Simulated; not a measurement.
Reactions of CH5BF2Si (`FB(F)C[SiH3]`).

Computed with an electronic-structure code on PBE0-D4/def2-TZVP structures; ΔE is electronic, products minus reactants. CCSD(T)/CBS is the MP2 limit (def2-TZVPP, def2-QZVPP) plus CCSD(T) − MP2 in def2-TZVPP, frozen cores. This one scheme is used for every species. def2 core potentials past Kr. For Se, Sn outer-core shells are correlated without core-valence functions, which leaves a few kJ/mol of doubt a bond. Scalar relativity is left out up to krypton. One conformer a species, not always the lowest.

(1) Order these by ΔE at CCSD(T)/CBS, lowest first. (An estimate is asked.)
A. `FB(F)C[SiH3]` + `O[SiH3]` → `FB(F)O[SiH3]` + `C[SiH3]`
B. `FB(F)C[SiH3]` + `[OH][SnH3]` → `[SiH3]C[O][SnH3]` + `FBF`
C. `FB(F)C[SiH3]` + H₂Se → `[SiH3][SeH]` + `CB(F)F`
D. `FB(F)C[SiH3]` + `B[Si](O)(F)Cl` → `B[Si](F)(Cl)O[SiH3]` + `CB(F)F`
E. `FB(F)C[SiH3]` + `OBCl` → `[SiH3]OBCl` + `CB(F)F`

Largest T1 diagnostic: 0.014, for `[OH][SnH3]`.

Results:

(1) A (-1.15 eV), D (-1.03 eV), E (-0.84 eV), C (-0.58 eV), B (+1.34 eV).

Wall times of runs on species here: CCSD(T)/def2-QZVPP single point (5 runs), 7.5 s to 4.8 min each. They ran on 2 to 4 threads of AMD EPYC 7R13 or Arm Neoverse V1 (where recorded), plus one NVIDIA H100 GPU for one of the runs. Some shared hosts and GPUs; development build.
